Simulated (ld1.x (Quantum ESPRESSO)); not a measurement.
**Pseudopotential generation for potassium: RRKJ, LDA (PZ), scalar-relativistic.**

ld1.x (Quantum ESPRESSO) 7.5 input, shortened:

```
&input
   title='K', zed=19., rel=1, dft='PZ', iswitch=3,
   config='[Ar] 3d0 4s0 4p0 4f-2'
 /
 &inputp
   pseudotype=2, tm=.false., rho0=0.02, lloc=0,
   nlcc=.false.
 /
4
3P  2  1   6.00   0.00  1.30  1.30  0.0
3D  3  2   0.00   0.00  2.10  2.10  0.0
4F  4  3  -2.00   0.20  1.65  1.65  0.0
3S  1  0   2.00   0.00  1.45  1.45  0.0
 &test
   configts(1)='3s2 3p6 3d0 4s0 4p0'
 /
```

Problem. Does this generation succeed?

Solution. No. ld1.x (Quantum ESPRESSO) 7.5 stopped with "compute_chi: n is too large": near the origin the numerical χ = (ε − T − V_loc)φ did not join its small-r series within 0.05 bohr.

Time and hardware: the calculation behind this lasted 0.08 s of wall time on one thread (processor not recorded).
